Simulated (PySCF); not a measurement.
[Ho(NC)2]+ at several levels of theory

Computed with PySCF 2.14.0 (density fitting, no spin-orbit coupling) at the geometry relaxed with PBE0:

```xyz
5
[Ho(NC)2]+ (singlet in the valence; each metal's 4f electrons, 10 of them, lie in its core potential, out of spins and levels)
Ho    0.0000    0.0000   -0.5444
N     1.7302    0.0000    0.6261
C     2.7049    0.0000    1.3223
N    -1.7302    0.0000    0.6261
C    -2.7049    0.0000    1.3223
```

```
level                                                 basis    state  HOMO (eV)  gap (eV)  charge on Ho1 (e)  population of f-type functions on Ho1 (polarisation alone where 4f lies in the core)  dipole about the centre of mass (D)  largest force component (eV/Å)
 PBE0     Ho lcecp-1-SVP with ECP56, N def2-SVP, C def2-SVP  singlet     -12.86      4.38               1.58                                                                                  0.05                                 7.44                            0.02
 PBE0  Ho lcecp-1-TZVP with ECP56, N def2-TZVP, C def2-TZVP  singlet     -12.95      4.52               1.90                                                                                  0.04                                 7.45                            0.71
```

In the lcecp rows the 4f levels are missing from HOMO and gap, and the state counts the valence alone.

Charges are Mulliken's, which hang on the basis. The relaxation used the grid (50, 194), these runs (75, 302) or, all-electron (x2c bases, spin-free X2C Hamiltonian), (99, 590).

Task: A further run in the first row's basis gives HOMO (eV) -11.49, gap (eV) 2.46, charge on Ho1 (e) 1.52, population of f-type functions on Ho1 (polarisation alone where 4f lies in the core) 0.04, dipole about the centre of mass (D) 7.20, largest force component (eV/Å) 0.84. Which level was it?
A. TPSS
B. wB97X

Result: A. The others give HOMO -15.40 eV (wB97X).

In the first row's basis the gap widens with exact exchange: 2.5 eV for TPSS (none); 4.4 eV for PBE0 (a fixed share); 9.1 eV for wB97X (rising or full at long range).

An lcecp potential fixes the number of 4f electrons, so in runs with it no electron can move into or out of that shell.

Timing: 4 timed runs behind this (inputs of 5 atoms) took 3.5 to 8.4 s of wall time each, on 2 threads of Arm Neoverse V2. The hosts were shared, so the times are rough.
